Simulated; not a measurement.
The numbers below are computed, except where a source is named.
Task: Md2+, configuration [Rn] 5f11 7p2 (not the ground configuration). Level of theory: scalar-relativistic Kohn-Sham, exchange-only B88, spin-polarised, spherical densities, point nucleus; open shells are filled with parallel spins first (spin-orbit coupling, left out, can overturn this in heavy ions) (a radial shooting solver on a logarithmic mesh with Libxc functionals). Some entries of the table are withheld. Estimate them.

orbital  occ.  eigenvalue (hartree)  <1/r> (bohr^-1)
1s up       1             -5392.457            148.2
1s down     1             -5392.457            148.2
2s up       1             -1047.185            34.91
2s down     1             -1047.184            34.91
2p up       3             -835.2936            27.27
2p down     3             -835.2925            27.27
3s up       1             -272.8162            12.70
3s down     1             -272.7980            12.70
3p up       3             -215.3178            10.60
3p down     3             -215.2982            10.60
3d up       5             -173.0604            9.712
3d down     5             -173.0448            9.713
4s up       1             -73.93899            5.564
4s down     1             -73.92684            5.563
4p up       3             -55.26626            4.740
4p down     3             -55.25608            4.739
4d up       5             -39.16650            4.272
4d down     5             -39.15500            4.272
4f up       7             -22.99208            3.933
4f down     7             -22.97413            3.933
5s up       1             -17.96547            2.580
5s down     1             -17.90916            2.584
5p up       3             -11.96407            2.179
5p down     3             -11.89293            2.182
5d up       5              -6.41401            1.836
5d down     5              -6.33300            1.839
6s up       1                   (1)            1.113
6s down     1                   (2)            1.108
6p up       3              -1.92031              (3)
6p down     3              -1.86767              (4)
5f up       7              -1.33761            1.315
5f down     4              -1.25788            1.310
7p up       2              -0.52611              (5)

Result: 
(1) 6s up eigenvalue (hartree): -3.37219
(2) 6s down eigenvalue (hartree): -3.30193
(3) 6p up <1/r> (bohr^-1): 0.8670
(4) 6p down <1/r> (bohr^-1): 0.8614
(5) 7p up <1/r> (bohr^-1): 0.3339

Run time: the run behind this took 0.45 s of wall time on one thread (processor not recorded).
